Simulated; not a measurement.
Neutral bohrium, 107 electrons, occupied as [Rn] 5f14 6d4.5 7s2 7d0.5 (fractional occupations, a model configuration). All-electron calculation, Dirac Kohn-Sham, LDA (Slater exchange, Perdew-Wang correlation), spin-unpolarised, spherical densities, finite nucleus; open shells fill j = l - 1/2 first; Fermi nuclear charge, rms radius 5.97 fm (estimated from 0.836 A^(1/3) + 0.57 fm). Program: a radial shooting solver on a logarithmic mesh with Libxc functionals.

Radial electron density D(r) = 4 pi r^2 rho(r):

```
   r/bohr * D(r) (the largest magnitude, 209, reaches the edge; | marks zero)
 0.002045 |                            *
 0.002955 |                                     *
 0.004236 |                                            *
  0.00612 |                                                *
 0.008842 |                                             *
  0.01278 |                                         *
  0.01846 |                                           *
  0.02667 |                                                    *
  0.03853 |                                                      *
  0.05568 |                                              *
  0.08044 |                                                     *
   0.1162 |                                                   *
   0.1666 |                                     *
   0.2407 |                                          *
   0.3478 |                      *
   0.5025 |                *
    0.726 |            *
    1.049 |     *
    1.516 |  *
     2.19 |*
    3.164 *
    4.571 *
    6.605 *
    9.467 *
    13.68 *
    19.76 *
    28.55 *
```

D(r) has 6 maxima, at r = 0.00637, 0.0334, 0.0952, 0.228, 0.519, 14.0 bohr, and minima at 0.0144, 0.0584, 0.165, 0.456, 7.51 bohr, inside which lie 2.18, 10.63, 30.34, 63.73, 106.53 electrons.

Timing: the run behind this needed 0.34 s of wall time on one thread (processor not recorded).
